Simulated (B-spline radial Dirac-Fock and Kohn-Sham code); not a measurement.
Model: relativistic Hartree-Fock (Dirac-Fock) wave functions, averaged over the configuration. Program: a radial atomic solver.

Q: This computed X-ray form factor belongs to an atom or ion in its tabulated ground configuration. Which?

| sin θ/λ (Å⁻¹) | f₀ |
| --- | --- |
| 0.05 | 35.901 |
| 0.15 | 35.131 |
| 0.25 | 33.687 |
| 0.35 | 31.740 |
| 0.7 | 23.807 |
| 0.8 | 21.818 |
| 3 | 5.448 |
| 4 | 4.221 |
| 5 | 3.180 |

A: Ba²⁰⁺, with 36 electrons in [Ar] 3d10 4s2 4p6. f₀ tends to the number of electrons as s goes to zero, which the first rows give only roughly, and the rate of fall reflects the nuclear charge, 56.

Q: This computed X-ray form factor belongs to an atom or ion in its tabulated ground configuration. Which?

```
sin θ/λ (Å⁻¹)      f₀
         0.08  82.721
         0.09  82.391
         0.13  80.740
         0.22  75.543
         0.76  44.386
          0.9  39.440
         1.51  25.076
          1.8  20.623
         3.03  12.487
```

A: Pu¹⁰⁺, with 84 electrons in [Xe] 4f14 5d10 5f2 6s2 6p2. f₀ tends to the number of electrons as s goes to zero, which the first rows give only roughly, and the rate of fall reflects the nuclear charge, 94.
